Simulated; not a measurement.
Calculated with an electronic-structure code (gas phase, PBE0-D4/def2-TZVP geometries, no zero-point term in ΔE). CCSD(T)/CBS adds triple-zeta CCSD(T) − MP2 to the extrapolated MP2 energy (def2 sets, frozen cores). DFT in def2-TZVPP. B3LYP here is the variant with VWN-RPA as its local correlation; programs differ in this. Each species was taken in one conformer, which may not be the lowest.

Reaction (redistribution): `[NH2][AlH][O]CF` + `[SiH3]C1CC1` → `[NH2][AlH][CH]1CC1` + `FCO[SiH3]`

`[NH2][AlH][O]CF`:

Z-matrix (Å, degrees):
```
C
F 1 1.393
O 1 1.351 2 111.1
H 1 1.096 2 106.2 3 -121.0
H 1 1.096 2 106.2 3 121.0
Al 3 1.704 1 136.0 2 -0.3
N 6 1.757 3 121.5 1 0.1
H 6 1.571 3 115.9 1 -179.9
H 7 1.006 6 125.1 3 -180.0
H 7 1.007 6 123.7 3 0.1
```

`[SiH3]C1CC1`:

```xyz
12

Si   -0.798   -1.462    0.050
C    -0.074    0.118   -0.591
C     1.220    0.639   -0.016
C    -0.056    1.346    0.286
H    -2.274   -1.505   -0.143
H    -0.208   -2.649   -0.629
H    -0.505   -1.552    1.508
H    -0.218    0.313   -1.650
H     1.691    0.074    0.781
H     1.917    1.111   -0.698
H    -0.458    1.265    1.290
H    -0.235    2.303   -0.188
```

`[NH2][AlH][CH]1CC1`:

```xyz
13

N    -1.936   -1.213    0.000
Al   -0.634   -0.867   -1.150
C     0.813    0.270   -0.566
C     1.288    0.240    0.877
C     0.550    1.428    0.382
H    -1.996   -0.870    0.946
H    -2.734   -1.791   -0.206
H    -0.749   -1.518   -2.593
H     1.611    0.471   -1.276
H     2.351    0.343    1.057
H     0.789   -0.427    1.572
H    -0.464    1.591    0.732
H     1.110    2.342    0.224
```

`FCO[SiH3]`:

```xyz
9

F    -1.807    0.014    0.797
C    -0.638   -0.693    0.977
O     0.446    0.079    0.651
Si    0.742    0.665   -0.873
H    -0.572   -0.960    2.034
H    -0.710   -1.585    0.342
H     0.408   -0.387   -1.871
H     2.187    0.983   -0.904
H    -0.055    1.883   -1.153
```

| level | ΔE (kJ/mol) | difference from CCSD(T)/CBS |
| --- | --- | --- |
| PBE-D4 | 62.0 | 1.8 |
| r2SCAN-D4 | 63.4 | 3.2 |
| B3LYP-D4 | 61.9 | 1.7 |
| B2PLYP | 61.1 | 0.9 |
| PBE | 61.6 | 1.4 |
| r2SCAN | 63.4 | 3.2 |
| B3LYP | 61.2 | 1.0 |
| MP2/def2-TZVPP | 60.4 | 0.2 |
| SCS-MP2/def2-TZVPP | 59.2 | -1.0 |
| CCSD(T)/def2-TZVPP | 60.1 | -0.1 |
| HF/def2-QZVPP | 58.3 | -1.9 |
| MP2/def2-QZVPP | 60.3 | 0.1 |
| SCS-MP2/def2-QZVPP | 59.2 | -1.0 |
| HF/CBS(def2) | 58.2 | -2.0 |
| MP2/CBS(def2) | 60.5 | 0.3 |
| CCSD/CBS(def2) | 60.5 | 0.3 |
| CCSD(T)/CBS | 60.2 | 0 |

Largest T1 diagnostic among the species: 0.012.

CCSD(T)/CBS has its own doubt, a few kJ/mol and more with outer-core shells, so smaller differences from it don't rank the levels.

Wall times of runs on species here (9 to 13 atoms): PBE-D4/def2-TZVPP single point (4 runs), 1.4 to 3.2 s each; PBE0-D4/def2-TZVPP single point (4 runs), 1.2 to 3.4 s each; r2SCAN-D4/def2-TZVPP single point (4 runs), 1.9 to 6 s each; MP2/def2-QZVPP single point (4 runs), 10 to 29 s each; CCSD(T)/def2-TZVPP single point (4 runs), 30 s to 5.3 min each; PBE0-D4/def2-TZVP vibrational analysis (3 runs), 64 s to 3.2 min each. They ran on 2 to 4 threads of various AMD EPYC, Arm Neoverse and Intel Xeon processors. The hosts were shared with other jobs. The program was a development build.
